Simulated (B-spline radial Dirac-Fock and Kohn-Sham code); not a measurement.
**Db: eigenvalues, ΔSCF and the reference**

System: the Db atom in the configuration [Rn] 5f14 6d3 7s1 7p1 (an excited configuration).

The density-functional columns are spherical, spin-unpolarised Dirac-Kohn-Sham results without Breit or QED terms: −ε is minus the orbital energy of the initial state and ΔSCF the difference of two total energies. The reference in the last column comes from Dirac-Fock (average of configuration) total-energy differences with a finite nucleus, the Breit interaction including its frequency dependence, and self-energy and vacuum-polarisation corrections. All numbers are from a radial B-spline solver, in eV; a selection of levels is shown. For the 1s level of heavy atoms much of the gap between ΔSCF and the reference is the Breit and QED part, -1185.9 eV here; for other levels the error of the functional can be larger.

| level | LDA −ε | LDA ΔSCF | Dirac-Fock |
| --- | --- | --- | --- |
| K (1s) | 160963.0 | 161936.2 | 160732.1 |
| L1 (2s) | 31716.7 | 31905.9 | 31892.5 |
| L2 (2p1/2) | 30805.5 | 31061.5 | 30873.9 |
| L3 (2p3/2) | 23242.1 | 23418.5 | 23398.2 |
| M1 (3s) | 8333.4 | 8388.2 | 8463.6 |
| M2 (3p1/2) | 7897.7 | 7958.5 | 7994.9 |
| M3 (3p3/2) | 6096.4 | 6144.4 | 6201.3 |
| M4 (3d3/2) | 5409.7 | 5468.9 | 5487.9 |
| M5 (3d5/2) | 5077.9 | 5133.2 | 5161.0 |
| N1 (4s) | 2284.5 | 2306.6 | 2363.1 |
| N2 (4p1/2) | 2076.8 | 2099.3 | 2142.0 |
| N3 (4p3/2) | 1577.0 | 1596.1 | 1640.7 |
| N4 (4d3/2) | 1250.1 | 1269.7 | 1297.4 |
| N5 (4d5/2) | 1164.2 | 1183.0 | 1211.2 |
| N6 (4f5/2) | 733.2 | 753.8 | 758.2 |
| N7 (4f7/2) | 708.7 | 728.8 | 734.3 |
| O1 (5s) | 549.0 | 559.4 | 580.9 |
| O2 (5p1/2) | 459.9 | 470.0 | 485.5 |
| O3 (5p3/2) | 323.9 | 333.0 | 352.5 |
| O4 (5d3/2) | 193.6 | 202.2 | 212.1 |
| O5 (5d5/2) | 173.8 | 182.2 | 192.4 |
| O6 (5f5/2) | 26.77 | 33.82 | 31.44 |
| O7 (5f7/2) | 23.42 | 30.35 | 28.19 |
| P2 (6p1/2) | 56.79 | 62.55 | 62.68 |
| P3 (6p3/2) | 34.03 | 39.09 | 39.02 |
| P4,5 (6d) | 4.64 | 8.36 | 6.86 |
| Q1 (7s) | 7.78 | 10.90 | 9.40 |
| Q2,3 (7p) | 2.31 | 4.47 | 3.67 |

Values without a named source are computed, but for edge energies of neutral atoms, which are taken from tables.
